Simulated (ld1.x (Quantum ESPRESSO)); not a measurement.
**Scattering properties, PAW potential for ytterbium**

Yb (Z = 70), PAW, made with ld1.x (Quantum ESPRESSO) 7.5 (LDA (PZ), fully relativistic). Core [Kr] 4d10, reference 4f14 5s2 5p6 5d0 6s1.5 6p0.5. Waves: 5s (bound): rcut 1.95, rcutus 2.35 bohr; 6s (bound): rcut 1.95, rcutus 2.35 bohr; 5p (bound): rcut 2.20, rcutus 2.40 bohr; 6p (bound): rcut 2.20, rcutus 2.40 bohr; 5d (bound, empty): rcut 2.05, rcutus 2.20 bohr; 5d channel at 0.4 Ry: rcut 2.05, rcutus 2.20 bohr; 4f (bound): rcut 0.55, rcutus 0.60 bohr; 4f channel at 0.3 Ry: rcut 0.55, rcutus 0.60 bohr. Local part: all-electron potential smoothed inside 0.95 bohr (lloc = -2). Core correction: a·sin(br)/r model core inside 0.35 bohr. Augmentation charge: BESSEL, radius 0.45 bohr.

Open shells are filled in proportion to 2j + 1 (rel_dist='average').

The phase is arctan(r·u′/u) with u = r·R(r), unwrapped; energies in Ry, scanned from -6 to 5 Ry. A pole is an energy at which the radial function vanishes at the test radius. The pseudo phase is shifted by a multiple of π to meet the all-electron one at the reference energy, and phase errors are pseudo minus all-electron; the curves can meet again beyond the range given. Levels narrower than the energy grid can be missing from the lists of poles.

```tsv
channel	radius (bohr)	reference energy (Ry)	poles, all-electron	poles, pseudo	unbroken range about the reference energy with phases within 0.05 rad	phase error 1 Ry above the reference energy (rad)
s	2.61	-0.34	-4.03, 3.38	-4.03	-4.1 to 0.2	+0.104
p1/2	2.61	-0.13	-2.23, 4.68	-2.28, 2.36	-1.8 to 0.5	-0.343
p3/2	2.61	-0.11	-1.69	-2.77, -1.70, 2.53	-2.1 to 0.7	-0.130
d3/2	2.61	-0.11	1.02	1.02	below 3.3	-0.000
d5/2	2.61	-0.10	1.11	1.11	below 3.4	-0.000
f5/2	2.61	-0.35	-0.32, 4.48	-0.32, 4.46	the whole range	+0.000
f7/2	2.61	-0.26	-0.21, 4.51	-0.21, 4.51	the whole range	+0.000
```

The ghost test of this file was not conclusive.

Phases in the p1/2 channel:

```
E (Ry)  all-electron  pseudo
 -6.00         1.399   1.407
 -5.74         1.394   1.403
 -5.48         1.388   1.398
 -5.22         1.382   1.393
 -4.96         1.375   1.388
 -4.70         1.367   1.381
 -4.44         1.357   1.375
 -4.18         1.346   1.366
 -3.92         1.332   1.357
 -3.66         1.313   1.344
 -3.40         1.286   1.327
 -3.14         1.240   1.300
 -2.88         1.135   1.240
 -2.62         0.540   0.925
 -2.36        -1.420  -1.390
 -2.10        -1.647  -1.761
 -1.84        -1.722  -1.777
 -1.58        -1.766  -1.802
 -1.32        -1.802  -1.826
 -1.06        -1.836  -1.852
 -0.80        -1.872  -1.882
 -0.54        -1.914  -1.919
 -0.28        -1.966  -1.967
 -0.02        -2.035  -2.035
  0.24        -2.131  -2.142
  0.50        -2.277  -2.331
  0.76        -2.514  -2.723
  1.02        -2.900  -3.452
  1.28        -3.411  -4.080
  1.54        -3.848  -4.385
  1.80        -4.126  -4.542
  2.06        -4.294  -4.637
  2.32        -4.402  -4.703
  2.58        -4.477  -4.755
  2.84        -4.531  -4.798
  3.10        -4.573  -4.838
  3.36        -4.606  -4.876
  3.62        -4.633  -4.917
  3.88        -4.656  -4.960
  4.14        -4.677  -5.011
  4.40        -4.695  -5.073
  4.66        -4.711  -5.152
  4.92        -4.727  -5.259
```

The calculation behind this took 5.1 s of wall time on one thread (processor not recorded).
